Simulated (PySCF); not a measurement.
# Correlation energy of Fr⁵¹⁺ (francium, charge +51)

Starting occupation: [Kr]. Calculation: PySCF 2.14, in an even-tempered Gaussian basis (18 s from 3.3 bohr⁻², ratio 2.6; 16 p from 4.3 bohr⁻², ratio 2.6; 11 d from 4.3 bohr⁻², ratio 2.6; 5 f from 4.4 bohr⁻², ratio 2.8); X2C-1e with screened-nucleus spin-orbit coupling, Gaussian nucleus. Frozen: [Ar] 3d10; 8 electrons correlated; the 114 highest virtual spinors left out.

MP2 pair energies summed by pair of shells (mhartree):

| pair | energy | share (%) |
| --- | --- | --- |
| 4p3/2-4p3/2 | -133.48 | 40.6 |
| 4p1/2-4p3/2 | -107.96 | 32.9 |
| 4p3/2-4s1/2 | -32.03 | 9.7 |
| 4p1/2-4p1/2 | -27.49 | 8.4 |
| 4p1/2-4s1/2 | -16.17 | 4.9 |
| 4s1/2-4s1/2 | -11.51 | 3.5 |

Total MP2 correlation energy: -328.64 mhartree.

The virtual space was cut to 74 spinors, which keep -324.67 of the -328.64 mhartree of MP2 correlation.

```
  level  correlation energy (mhartree)
   CCSD                        -343.97
    (T)                          -1.76
CCSD(T)                        -345.73
```

Diagnostics: T1 = 0.00012, largest double amplitude 0.031.

Q: Is a single reference adequate?

A: Yes: T1 lies below 0.03 and no double amplitude reaches 0.07.

At this charge the one-electron X2C treatment keeps the bare 1/r₁₂, with no two-electron picture change or Breit term. The effect here is smaller than on the frozen 1s shell.
